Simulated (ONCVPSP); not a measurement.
## Configuration tests for berkelium (ONCV)

- Element: Bk (Z = 97)
- Generator: ONCVPSP 4.0.1
- Type: optimised norm-conserving Vanderbilt (ONCV)
- Functional: revPBE
- Relativity: fully relativistic
- Frozen core: [Xe] 4f14 5d10
- Valence charge: 19
- Reference configuration: 5f8 6s2 6p6 6d1 7s2
- Partial waves: 6s+7s: rc 2.00 bohr, ncon 4, nbas 7, qcut 5.1 1/bohr, 2 projectors; 6p: rc 2.30 bohr, ncon 4, nbas 7, qcut 6.1 1/bohr, 2 projectors, debl 2.7 Ha; 6d: rc 3.50 bohr, ncon 4, nbas 9, qcut 5.3 1/bohr, 2 projectors, debl 1 Ha; 5f: rc 1.30 bohr, ncon 4, nbas 8, qcut 14.3 1/bohr, 2 projectors, debl 0.9 Ha
- Local potential: polynomial inside 1.15 bohr (lpopt 2, dvloc0 0 Ha)
- Core correction: Teter function fitted to the true core (icmod 2), fcfact 0.15

Open shells are filled in proportion to 2j + 1.

Energies are relative to the spin-unpolarised reference configuration 5f8 6s2 6p6 6d1 7s2; without spin polarisation the order of configurations can differ from experiment. Not all tests gave a result: 1 of 4 tests not solved or not reliable.

```
valence configuration  charge  ΔE all-electron (eV)  error AE − PS (meV)
  5f9 6s2 6p6 6d0 7s2       0                -4.001                  -18
  5f9 6s2 6p6 6d0 7s1      +1                 2.444                  -14
  5f9 6s2 6p6 6d0 7s0      +2                14.497                 -6.2
```

Note: no bound ghost flagged; GHOST(+) flagged for s at 50.8 eV, p3/2 at 135.5 eV, p1/2 at 167.7 eV.

The ONCVPSP run behind this took 8.1 s on one thread (processor not recorded).
